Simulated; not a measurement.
Results of a calculation; reference values are marked as such.
Species: the barium ion Ba40+. Configuration: [He] 2s2 2p4 3s2 3p6 (not the ground configuration). Code: a radial shooting solver on a logarithmic mesh with Libxc functionals. Model: scalar-relativistic Kohn-Sham, PBE, spin-polarised, spherical densities, finite nucleus; open shells are filled with parallel spins first (spin-orbit coupling, left out, can overturn this in heavy ions); Fermi nuclear charge, rms radius 4.8378 fm.

Radial electron density D(r) = 4 pi r^2 rho(r):

```
   r/bohr * D(r) (the largest magnitude, 72.4, reaches the edge; | marks zero)
 0.001384 |  *
 0.001547 |   *
 0.001717 |    *
 0.001921 |    *
 0.002148 |      *
 0.002384 |       *
 0.002666 |        *
 0.002958 |          *
 0.003309 |            *
 0.003672 |              *
 0.004107 |                *
 0.004593 |                   *
 0.005097 |                      *
 0.005701 |                         *
 0.006326 |                            *
 0.007075 |                                *
 0.007851 |                                    *
 0.008781 |                                        *
 0.009822 |                                           *
   0.0109 |                                               *
  0.01219 |                                                  *
  0.01353 |                                                    *
  0.01513 |                                                     *
  0.01679 |                                                      *
  0.01878 |                                                      *
    0.021 |                                                    *
   0.0233 |                                                   *
  0.02607 |                                                *
  0.02892 |                                              *
  0.03235 |                                           *
   0.0359 |                                          *
  0.04015 |                                          *
  0.04491 |                                           *
  0.04983 |                                              *
  0.05574 |                                                 *
  0.06185 |                                                    *
  0.06917 |                                                      *
  0.07676 |                                                     *
  0.08585 |                                                  *
  0.09603 |                                             *
   0.1066 |                                      *
   0.1192 |                              *
   0.1322 |                         *
   0.1479 |                      *
   0.1641 |                      *
   0.1836 |                         *
   0.2053 |                            *
   0.2278 |                              *
   0.2548 |                             *
   0.2828 |                         *
   0.3163 |                   *
   0.3509 |             *
   0.3925 |       *
   0.4391 |   *
   0.4872 | *
   0.5449 |*
   0.6046 *
   0.6763 *
   0.7504 *
   0.8394 *
```

D(r) has 3 maxima, at r = 0.0172, 0.0720, 0.233 bohr, and minima at 0.0386, 0.154 bohr, inside which lie 2.13, 8.26 electrons.

Time and hardware: the calculation behind this took 0.1 s of wall time on one thread (processor not recorded).
